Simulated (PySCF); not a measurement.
H4Al2F2O4, singlet, at a GFN2-xTB geometry (such geometries of metal compounds can be far from the true shape); HF/STO-3G run with PySCF.

Input for PySCF:
```python
from pyscf import gto, scf

mol = gto.Mole()
mol.atom = '''
Al
Al 1 2.716542
F  2 1.811418 1 41.423607
O  1 1.628070 3 108.761018 2 -107.440011
H  4 0.941297 1 171.587281 3 44.326518
O  1 1.632421 4 126.706131 5 179.999999
H  6 0.942643 1 157.826802 4 180.000000
F  1 1.811418 4 108.761018 5 -44.326519
O  2 1.632421 3 110.536940 1 109.301925
H  9 0.942643 2 157.826802 3 -44.952723
O  2 1.628070 9 126.706131 10 -180.000000
H  11 0.941297 2 171.587281 9 -179.999999
'''
mol.basis = 'sto-3g'
mol.charge = 0
mol.spin = 0
mol.verbose = 4
mol.build()

mf = scf.RHF(mol)
mf.kernel()
```

What the program printed (banner, timings and long lists left out):

```
PySCF version 2.14.0

[INPUT] verbose = 4
[INPUT] num. atoms = 12
[INPUT] num. electrons = 80
[INPUT] charge = 0
[INPUT] spin (= nelec alpha-beta = 2S) = 0
[INPUT] symmetry False subgroup None
[INPUT] Mole.unit = angstrom
[INPUT] Symbol           X                Y                Z      unit          X                Y                Z       unit  Magmom
[INPUT]  1 Al     0.000000000000   0.000000000000   0.000000000000 AA    0.000000000000   0.000000000000   0.000000000000 Bohr   0.0
[INPUT]  2 Al     2.716542000000   0.000000000000   0.000000000000 AA    5.133520385878   0.000000000000   0.000000000000 Bohr   0.0
[INPUT]  3 F      1.358270985434   0.000000000000   1.198471952827 AA    2.566760165413   0.000000000000   2.264783758816 Bohr   0.0
[INPUT]  4 O     -0.698313546951   1.470703952210  -0.000000005742 AA   -1.319621352811   2.779227679992  -0.000000010852 Bohr   0.0
[INPUT]  5 H     -0.973308319650   2.370936098490  -0.000000006565 AA   -1.839286158900   4.480419884991  -0.000000012405 Bohr   0.0
[INPUT]  6 O     -0.763726516620  -1.442747423859   0.000000002884 AA   -1.443233950480  -2.726397498015   0.000000005449 Bohr   0.0
[INPUT]  7 H     -0.857702568899  -2.380694291782   0.000000005522 AA   -1.620822951556  -4.498860197784   0.000000010436 Bohr   0.0
[INPUT]  8 F      1.358271025258   0.000000001773  -1.198471940709 AA    2.566760240670   0.000000003350  -2.264783735917 Bohr   0.0
[INPUT]  9 O      3.480268507862   1.442747428495  -0.000000019317 AA    6.576754319808   2.726397506777  -0.000000036503 Bohr   0.0
[INPUT] 10 H      3.574244554447   2.380694296989  -0.000000025304 AA    6.754343310123   4.498860207624  -0.000000047818 Bohr   0.0
[INPUT] 11 O      3.414855555879  -1.470703947970  -0.000000004415 AA    6.453141755561  -2.779227671981  -0.000000008343 Bohr   0.0
[INPUT] 12 H      3.689850334044  -2.370936092581  -0.000000007033 AA    6.972806571978  -4.480419873825  -0.000000013290 Bohr   0.0

nuclear repulsion = 600.159539847973
number of shells = 32
number of NR pGTOs = 156
number of NR cGTOs = 52
basis = sto-3g
ecp = {}

******** <class 'pyscf.scf.hf.RHF'> ********
method = RHF
initial guess = minao
damping factor = 0
level_shift factor = 0
DIIS = <class 'pyscf.scf.diis.CDIIS'>
diis_start_cycle = 1
diis_space = 8
diis_damp = 0
SCF conv_tol = 1e-09
SCF conv_tol_grad = None
SCF max_cycles = 50
direct_scf = True
direct_scf_tol = 1e-13
Set gradient conv threshold to 3.16228e-05
Initial guess from minao.
init E= -972.581714217999
  HOMO = -0.59006656896392  LUMO = -0.0586023369272524  gap/eV = 14.46188
cycle= 1 E= -971.817830625865  delta_E= 0.764  |g|= 0.856  |ddm|= 4.29
  HOMO = -0.184100341351869  LUMO = 0.425546001827989  gap/eV = 16.58932
cycle= 2 E= -972.062254259784  delta_E= -0.244  |g|= 0.14  |ddm|= 1.25
  HOMO = -0.294002002355004  LUMO = 0.402643118251653  gap/eV = 18.95668
cycle= 3 E= -972.06954852426  delta_E= -0.00729  |g|= 0.0276  |ddm|= 0.228
  HOMO = -0.294977562220026  LUMO = 0.392583111462001  gap/eV = 18.70948
cycle= 4 E= -972.0698620889  delta_E= -0.000314  |g|= 0.00303  |ddm|= 0.045
  HOMO = -0.295513728608879  LUMO = 0.392394794956792  gap/eV = 18.71894
cycle= 5 E= -972.069866198282  delta_E= -4.11e-06  |g|= 0.000515  |ddm|= 0.00565
  HOMO = -0.295361624887195  LUMO = 0.392440693803182  gap/eV = 18.71605
cycle= 6 E= -972.069866343861  delta_E= -1.46e-07  |g|= 0.000132  |ddm|= 0.00103
  HOMO = -0.295371831367538  LUMO = 0.392431676228265  gap/eV = 18.71609
cycle= 7 E= -972.069866356813  delta_E= -1.3e-08  |g|= 2.48e-05  |ddm|= 0.000382
  HOMO = -0.295372348235499  LUMO = 0.392427801585771  gap/eV = 18.71600
cycle= 8 E= -972.069866357298  delta_E= -4.85e-10  |g|= 3.5e-06  |ddm|= 8.15e-05
  HOMO = -0.295371924694024  LUMO = 0.392428119786612  gap/eV = 18.71599
Extra cycle  E= -972.069866357305  delta_E= -7.28e-12  |g|= 1.33e-06  |ddm|= 7.4e-06
converged SCF energy = -972.069866357305
```
